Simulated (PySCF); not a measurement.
Delta-SCF ions had no search for a lower state. Excitations are Tamm–Dancoff values on a coarser integration grid. The basis has no diffuse functions, so Rydberg states are missing or too high.

Cartesian coordinates (Å):
```xyz
20

C      2.9539    -0.0039     0.8660
C      1.6562    -0.3578     0.9277
C      0.6693     0.1663    -0.0117
C     -0.6693    -0.1663     0.0117
C     -1.2649    -1.0835     0.9786
C     -2.5786    -1.3785     0.9625
O     -3.4638    -0.8606     0.0604
C     -2.9539     0.0039    -0.8660
C     -1.6562     0.3577    -0.9277
C      1.2649     1.0835    -0.9787
C      2.5786     1.3785    -0.9625
O      3.4638     0.8606    -0.0604
H      3.7267    -0.3675     1.5435
H      1.3680    -1.0566     1.7127
H     -0.6576    -1.5599     1.7480
H     -3.0687    -2.0559     1.6620
H     -3.7267     0.3676    -1.5435
H     -1.3680     1.0566    -1.7127
H      0.6576     1.5599    -1.7480
H      3.0687     2.0560    -1.6620
```
Charge 0, multiplicity 1.

Q: What total energy, vertical ionisation energy (Delta-SCF), HOMO, S1 oscillator strength and S1–T1 gap (TDA) does PBE0-D3(BJ)/def2-SVP // B3LYP-D3(BJ)/def2-SVP in PySCF give?

A: 
The total energy is -535.2687 Ha and the vertical ionisation energy (Delta-SCF) comes out as 6.22 eV. The HOMO is -4.56 eV and the S1 oscillator strength comes out as 0.002. The S1–T1 gap (TDA) is 1.22 eV.
